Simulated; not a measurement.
Reaction (ligand exchange at the Si–C bond): `N[SiH2]C=S` + `N[SiH](O)F` → `N[SiH2]O[SiH](N)F` + `C=S`

Isolated molecules relaxed with PBE0-D4/def2-TZVP; ΔE leaves out vibrations. CCSD(T)/CBS adds triple-zeta CCSD(T) − MP2 to the extrapolated MP2 energy (def2 sets, frozen cores). This one scheme is used for every species. DFT in def2-TZVPP. B3LYP here is the variant with VWN-RPA as its local correlation; programs differ in this. Each species was taken in one conformer, which may not be the lowest.

`N[SiH2]C=S`:

```xyz
9

N    -0.097    0.759   -1.269
Si    0.351   -0.560   -0.295
C    -0.119   -0.113    1.473
S    -0.940    1.216    1.871
H    -0.684    1.468   -0.853
H    -0.169    0.722   -2.270
H    -0.330   -1.851   -0.609
H     1.814   -0.840   -0.319
H     0.175   -0.801    2.271
```

`N[SiH](O)F`:

Cartesian coordinates in Å:
```
N -0.177 -0.849 0.809
Si 0.081 0.097 -0.579
O -0.193 1.670 -0.262
F 1.599 -0.193 -0.977
H 0.305 -1.725 0.929
H -1.055 -0.835 1.301
H -0.736 -0.186 -1.772
H 0.176 2.021 0.552
```

`N[SiH2]O[SiH](N)F`:

Cartesian coordinates in Å:
```
N -1.702 0.826 -0.255
Si -0.203 1.639 -0.049
O 0.985 0.622 0.432
Si 1.407 -0.944 0.455
N 0.267 -1.821 -0.438
F 1.485 -1.378 1.991
H -2.156 0.838 -1.153
H -2.372 0.769 0.495
H -0.298 2.677 1.004
H 0.157 2.216 -1.366
H 2.772 -1.146 -0.064
H 0.342 -2.813 -0.588
H -0.685 -1.487 -0.465
```

`C=S`:

Cartesian coordinates in Å:
```
C -0.095 -0.053 0.013
S 1.294 0.716 -0.181
H -1.056 0.438 -0.141
H -0.143 -1.101 0.308
```

```
             level  ΔE (kcal/mol)  difference from CCSD(T)/CBS
            PBE-D4          -25.2                          4.0
         r2SCAN-D4          -28.0                          1.2
           PBE0-D4          -27.0                          2.2
          B3LYP-D4          -29.5                         -0.3
           ωB97X-V          -29.2                          0.0
            B2PLYP          -29.5                         -0.3
            r2SCAN          -27.8                          1.4
              PBE0          -26.5                          2.7
     HF/def2-TZVPP          -33.5                         -4.3
    MP2/def2-TZVPP          -29.4                         -0.2
SCS-MP2/def2-TZVPP          -30.2                         -1.0
   CCSD/def2-TZVPP          -30.3                         -1.1
     HF/def2-QZVPP          -34.0                         -4.8
SCS-MP2/def2-QZVPP          -30.1                         -0.9
      HF/CBS(def2)          -34.0                         -4.8
     MP2/CBS(def2)          -28.9                          0.3
       CCSD(T)/CBS          -29.2                            0
```

Largest T1 diagnostic among the species: 0.016.

In def2-TZVPP, CCSD(T) changes the Hartree–Fock value by +3.9 kcal/mol (the triples alone add +0.7 kcal/mol) and MP2 changes it by +4.2 kcal/mol. From PBE to PBE0 (25 % exact exchange), in def2-TZVPP and without D4, ΔE moves by −1.8 kcal/mol.

CCSD(T)/CBS has its own doubt, a few kJ/mol and more with outer-core shells, so smaller differences from it don't rank the levels.

Wall-clock times of runs on species here (4 to 13 atoms): PBE0-D4/def2-TZVPP single point (4 runs), 0.6 to 3.9 s each on 2 threads, plus one NVIDIA H100 GPU for one of the runs; B3LYP-D4/def2-TZVPP single point (4 runs), 0.85 to 6 s each on 2 threads, plus one NVIDIA H100 GPU for one of the runs; CCSD(T)/def2-TZVPP single point (4 runs), 1.8 to 84 s each on 2 threads, plus one NVIDIA H100 GPU for 2 of the runs; wB97X-V/def2-TZVPP single point (4 runs), 1.9 to 11 s each on 2 threads, plus one NVIDIA H100 GPU for one of the runs; MP2/def2-QZVPP single point (2 runs), 5.5 to 27 s each on 2 threads, plus one NVIDIA H100 GPU for one of the runs; PBE0-D4/def2-TZVP vibrational analysis (3 runs), 12 s to 2.4 min each on 2 threads. They ran on AMD EPYC 7R13 or Arm Neoverse V1. The hosts and some GPUs were shared with other jobs. The program was a development build.
